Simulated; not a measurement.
Results of a calculation; reference values are marked as such.
Question: All-electron atom: Pu XXXV in [Kr] 4d10 4f14 (the NIST ground configuration). Level of theory: scalar-relativistic Kohn-Sham, LDA (Slater exchange, VWN5 correlation), spin-polarised, spherical densities, finite nucleus; Fermi nuclear charge, rms radius 5.8948 fm (a radial shooting solver on a logarithmic mesh with Libxc functionals). Some entries of the table are withheld. Estimate them.

orbital  occ.  eigenvalue (Ry)  <r^2> (bohr^2)  <r> (bohr)
1s          2        -9053.003       0.0002467     0.01323
2s          2        -1770.336             (1)     0.05550
2p          6              (2)        0.003314     0.05198
3s          2        -506.3224         0.02344      0.1430
3p          6        -424.6614         0.02529         (3)
3d         10        -356.0764         0.02105      0.1343
4s          2        -184.3141          0.1058      0.3064
4p          6        -157.2463          0.1227      0.3290
4d         10        -130.9118          0.1307      0.3376
4f         14        -103.5602          0.1217      0.3249

Answer: 
(1) 2s <r^2> (bohr^2): 0.003670
(2) 2p eigenvalue (Ry): -1475.141
(3) 3p <r> (bohr): 0.1476

Time and hardware: the run behind this needed 0.21 s (wall time) on one thread (processor not recorded).
